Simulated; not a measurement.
Reactions of `[O]=[Ta]([OH])([OH])[Cl]`.

Program: an electronic-structure code. Geometries: PBE0-D4/def2-TZVP. ΔE: electronic, gas phase. CCSD(T)/CBS is the MP2 limit (def2-TZVPP, def2-QZVPP) plus CCSD(T) − MP2 in def2-TZVPP, frozen cores. This one scheme is used for every species. Elements past krypton have def2 core potentials. For Ta outer-core shells are correlated without core-valence functions, which leaves a few kJ/mol of doubt a bond. Each species was taken in one conformer, which may not be the lowest. Close contacts that the SMILES don't draw, and that count in the energies: Cl···B 2.08 Å in `BC(C)(F)Cl`.

(1) Order these by ΔE at CCSD(T)/CBS, lowest first. (Estimate.)
A. `[O]=[Ta]([OH])([OH])[Cl]` + `C[SiH2][SiH2]Cl` → `[O]=[Ta]([OH])([Cl])[Cl]` + `C[SiH2][SiH2]O`
B. `[O]=[Ta]([OH])([OH])[Cl]` + `BC(C)(C)F` → `[CH3][Ta](=[O])([OH])[OH]` + `BC(C)(F)Cl`
C. `[O]=[Ta]([OH])([OH])[Cl]` + `[OH][Al]([SH])[Cl]` → `[O]=[Ta]([OH])([OH])[OH]` + `[SH][Al]([Cl])[Cl]`

Largest T1 diagnostic: 0.020, for `[CH3][Ta](=[O])([OH])[OH]`.

Answers

(1) A (-0.15 eV), C (+0.18 eV), B (+1.46 eV).

Wall times of runs on species here: CCSD(T)/def2-TZVPP single point (10 runs), 9.5 s to 6.1 min each. They ran on 2 to 4 threads of Arm Neoverse V1 or Arm Neoverse V2 (where recorded), plus one NVIDIA H100 GPU for one of the runs. Some shared hosts and GPUs; development build.
